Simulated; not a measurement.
Values are calculated unless marked as measured or tabulated.
Species: Np. Configuration: [Rn] 5f4 6d1 7s2.

Level of theory: scalar-relativistic Kohn-Sham, Wu-Cohen GGA, spin-polarised, spherical densities, point nucleus; open shells are filled with parallel spins first (spin-orbit coupling, left out, can overturn this in heavy ions) (a radial shooting solver on a logarithmic mesh with Libxc functionals).

Energy parts (hartree):
total: -28765.7214
kinetic: 34037.6312
electron-nucleus: -73007.9082
Hartree: 10684.1315
exchange-correlation: -479.5759

Orbitals (lengths in bohr, moments of r in powers of bohr; <r^-3> diverges for s and p1/2):
| orbital | occ. | eigenvalue (hartree) | <r^4> | <r^-3> |
|---|---|---|---|---|
| 1s up | 1 | -4381.281 | 1.841e-07 | - |
| 1s down | 1 | -4381.281 | 1.841e-07 | - |
| 2s up | 1 | -822.5862 | 0.00002510 | - |
| 2s down | 1 | -822.5854 | 0.00002510 | - |
| 2p up | 3 | -680.3104 | 0.00002316 | 49790 |
| 2p down | 3 | -680.3097 | 0.00002316 | 49790 |
| 3s up | 1 | -208.4542 | 0.0008853 | - |
| 3s down | 1 | -208.4404 | 0.0008852 | - |
| 3p up | 3 | -169.0918 | 0.001067 | 12130 |
| 3p down | 3 | -169.0775 | 0.001067 | 12130 |
| 3d up | 5 | -135.6326 | 0.0008249 | 1333 |
| 3d down | 5 | -135.6212 | 0.0008248 | 1333 |
| 4s up | 1 | -53.48965 | 0.01780 | - |
| 4s down | 1 | -53.48002 | 0.01780 | - |
| 4p up | 3 | -40.64463 | 0.02491 | 3207 |
| 4p down | 3 | -40.63640 | 0.02491 | 3207 |
| 4d up | 5 | -27.95494 | 0.03123 | 322.0 |
| 4d down | 5 | -27.94592 | 0.03120 | 322.0 |
| 4f up | 7 | -14.57721 | 0.03543 | 72.27 |
| 4f down | 7 | -14.56339 | 0.03533 | 72.27 |
| 5s up | 1 | -11.99083 | 0.3177 | - |
| 5s down | 1 | -11.94331 | 0.3155 | - |
| 5p up | 3 | -8.00398 | 0.5273 | 766.8 |
| 5p down | 3 | -7.94146 | 0.5229 | 771.9 |
| 5d up | 5 | -3.86934 | 1.078 | 62.89 |
| 5d down | 5 | -3.79174 | 1.069 | 63.45 |
| 5f up | 4 | -0.18611 | 14.48 | 6.199 |
| 5f down | 0 | -0.10328 | 19.96 | 6.062 |
| 6s up | 1 | -1.86730 | 7.560 | - |
| 6s down | 1 | -1.78214 | 7.714 | - |
| 6p up | 3 | -0.90764 | 18.99 | 124.0 |
| 6p down | 3 | -0.83534 | 19.98 | 120.5 |
| 6d up | 1 | -0.09839 | 269.7 | 4.001 |
| 6d down | 0 | -0.05973 | 467.1 | 3.253 |
| 7s up | 1 | -0.16916 | 457.2 | - |
| 7s down | 1 | -0.14290 | 564.2 | - |

The highest occupied level is 6d up at -2.677 eV. The configuration is held as typed, so some empty levels lie below it. For comparison, the ionisation energy in NIST's Atomic Spectra Database is 6.266 eV (measured). In exact Kohn-Sham theory the highest level is minus the ionisation energy, but local and semilocal functionals leave it too shallow, through self-interaction and a potential that decays too fast; potentials with the right tail come closer. Summed over all electrons, <r^2> = 101.7 bohr^2, which gives a Langevin (diamagnetic) susceptibility term of -80.5 x 10^-6 cm^3/mol. The density falls to 0.001 e/bohr^3 at r = 5.30 bohr.

The calculation behind this took 0.3 s of wall time on one thread (processor not recorded).
